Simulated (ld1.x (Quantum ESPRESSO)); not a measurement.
## Cutoff test, cerium, RRKJ

| Item | Value |
| --- | --- |
| Element | cerium |
| Generator | ld1.x (Quantum ESPRESSO) 7.5 |
| Type | norm-conserving RRKJ (Kleinman–Bylander form) |
| Functional | PBEsol |
| Relativity | scalar-relativistic |
| Frozen core | [Kr] 4d10 |
| Valence charge | 12 |
| Reference configuration | 4f1 5s2 5p6 5d1 6s2 6p0 |
| Partial waves | 5s (bound): rc 2.35 bohr; 5p (bound): rc 2.30 bohr; 5d (bound): rc 3.40 bohr; 4f (bound): rc 0.95 bohr |
| Local potential | all-electron potential smoothed inside 2.15 bohr (lloc = -2) |
| Core correction | Bessel-smoothed model core inside 0.70 bohr |

Occupied shells without a wave of their own: 6s. They enter only through the test configuration that unscreens the potential, and ld1.x also counts them in the model core charge.

The pseudo-atom Hamiltonian at the reference potential is diagonalised in spherical Bessel functions j_l(qr) that vanish at 20 bohr, with q² up to the cutoff. All-electron valence levels (Ry): 5s -2.9850, 6s -0.2771, 5p -1.7070, 6p -0.0981, 5d -0.2259, 4f -0.3986.

**Question.** How do the lowest levels (Ry) of each channel move with the cutoff, and are there ghosts?

**Answer.**

```
cutoff (Ry)     s #1     s #2     p #1     p #2     p #3     d #1    d #2     f #1  Σ f·Δε (mRy)
          8  -2.8824  -0.2310  -1.6852  -0.1099   0.0419  -0.2133  0.0444   0.0924         890.0
         18  -2.9841  -0.2557  -1.7076  -1.1862  -0.0632  -0.2259  0.0435   0.0924         497.2
         30  -2.9849  -0.2560  -1.7480  -1.7068  -0.0741  -0.2259  0.0435   0.0924         492.5
         50  -2.9850  -0.2560  -1.7632  -1.7070  -0.0742  -0.2259  0.0435   0.0924         491.2
         80  -2.9850  -0.2560  -1.7649  -1.7070  -0.0743  -0.2259  0.0435   0.0924         491.1
        120  -2.9850  -0.2560  -1.7652  -1.7070  -0.0743  -0.2259  0.0435   0.0916         490.4
        180  -2.9850  -0.2560  -1.7652  -1.7070  -0.0743  -0.2259  0.0435  -0.3525          46.2
        300  -2.9850  -0.2560  -1.7653  -1.7070  -0.0743  -0.2259  0.0435  -0.3986           0.1
        400  -2.9850  -0.2560  -1.7653  -1.7070  -0.0743  -0.2259  0.0435  -0.3987           0.0
```

Result: ghost state, extra bound levels that the all-electron valence spectrum of the same l lacks: p at -24.0 eV (a true bound ghost makes a file unfit for plane-wave use); 10 mRy is reached at 230 Ry and 1 mRy at 230 Ry.

Note: ghost state, extra bound levels that the all-electron valence spectrum of the same l lacks: p at -24.0 eV. A true bound ghost makes a file unfit for plane-wave use. The potential misses its own reference levels by up to 0.3 eV. ld1.x takes every shell without a wave as core, so the model core holds the 6s electrons as well and exchange and correlation see them twice. This cancels in the reference configuration, but the file is broken for other ones, and its errors say nothing about a proper core correction. No test is counted, since the test run did not reproduce the reference configuration.

Cost: the calculation behind this needed 6.3 s of wall time on one thread (processor not recorded).
